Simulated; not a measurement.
Consider the cleavage of the Ge–Al bond: `[NH2][AlH][AlH][GeH3]` + `C=CS` → `C=C[S][GeH3]` + `[NH2][AlH][AlH2]`.

Isolated molecules relaxed with PBE0-D4/def2-TZVP; ΔE leaves out vibrations. CCSD(T)/CBS is the MP2 limit (def2-TZVPP, def2-QZVPP) plus CCSD(T) − MP2 in def2-TZVPP, frozen cores. This one scheme is used for every species. DFT in def2-TZVPP. For Ge outer-core shells are correlated without core-valence functions, which leaves a few kJ/mol of doubt a bond. Scalar relativity is left out up to krypton. One conformer a species, not always the lowest.

`[NH2][AlH][AlH][GeH3]`:

Cartesian coordinates in Å:
```
N -0.236 1.310 2.027
Al -0.287 -0.462 2.025
Al -0.008 -1.506 -0.330
Ge 0.311 0.005 -2.283
H -0.111 1.876 1.202
H -0.326 1.899 2.840
H -0.494 -1.150 3.446
H -0.018 -3.065 -0.665
H 0.281 1.503 -1.904
H 1.663 -0.227 -2.992
H -0.776 -0.183 -3.365
```

`C=CS`:

Cartesian coordinates in Å:
```
C 1.083 -0.355 -0.058
C -0.228 -0.150 -0.066
S -0.977 1.352 0.433
H 1.787 0.406 0.261
H 1.488 -1.307 -0.376
H -0.910 -0.927 -0.390
H -2.243 0.981 0.197
```

`C=C[S][GeH3]`:

Cartesian coordinates in Å:
```
C -0.300 -2.215 -0.204
C -0.511 -0.906 -0.174
S 0.333 0.224 -1.224
Ge 0.523 1.943 0.172
H 0.460 -2.659 -0.835
H -0.903 -2.880 0.404
H -1.280 -0.482 0.467
H 0.996 3.127 -0.680
H 1.538 1.630 1.283
H -0.857 2.218 0.792
```

`[NH2][AlH][AlH2]`:

```xyz
8

N    -0.002   -1.152   -1.390
Al   -0.751    0.169   -0.474
Al    0.514    0.980    1.643
H     0.870   -1.596   -1.150
H    -0.383   -1.568   -2.226
H    -2.129    0.702   -1.068
H    -0.066    2.080    2.644
H     1.947    0.386    2.022
```

```
             level  ΔE (kJ/mol)
       LDA (SPW92)          5.0
         r2SCAN-D4         -3.3
          BHLYP-D4        -11.8
              PBE0         -0.9
      MP2/def2-SVP        -13.6
     HF/def2-TZVPP        -19.0
     HF/def2-QZVPP        -19.3
SCS-MP2/def2-QZVPP        -16.8
```

What does CCSD(T)/CBS give? (An estimate is asked.)

The program gave: -7.1 kJ/mol. The listed levels differ from it by 12.1, 3.8, -4.7, 6.2, -6.5, -11.9, -12.2, -9.7 kJ/mol.

Largest T1 diagnostic among the species: 0.013.

The D4 term adds −3.4 kJ/mol with B3LYP and −1.6 kJ/mol with PBE0; it sums over pairs of atoms, weighted by their polarisabilities, and B3LYP, whose exchange is more repulsive, gets the larger term. From PBE to PBE0 (25 % exact exchange), in def2-TZVPP and without D4, ΔE moves by −3.6 kJ/mol. Leaving LDA and LC-ωPBE aside and taking each functional with its dispersion term where it has one, the values, not all of them listed here, spread over 18.7 kJ/mol, from B97M-V to PBE-D4.

CCSD(T)/CBS has its own doubt, a few kJ/mol and more with outer-core shells, so smaller differences from it don't rank the levels.

B3LYP here is the variant with VWN-RPA as its local correlation; programs differ in this.

Wall times of runs on species here (7 to 11 atoms): PBE-D4/def2-TZVPP single point (4 runs), 0.7 to 2.3 s each on 2 to 4 threads; PBE0-D4/def2-TZVPP single point (4 runs), 0.75 to 2.5 s each on 2 to 4 threads; CCSD(T)/def2-SVP single point (4 runs), 0.5 to 3.1 s each on 2 to 4 threads; MP2/def2-QZVPP single point (3 runs), 8.5 to 13 s each on 2 to 4 threads; PBE0-D4/def2-TZVP relaxation (4 runs), 4.5 to 96 s each on 2 to 4 threads; CCSD(T)/def2-QZVPP single point, 5.6 min on 4 threads. They ran on various AMD EPYC, Arm Neoverse and Intel Xeon processors. The hosts were shared, and the program was a development build.
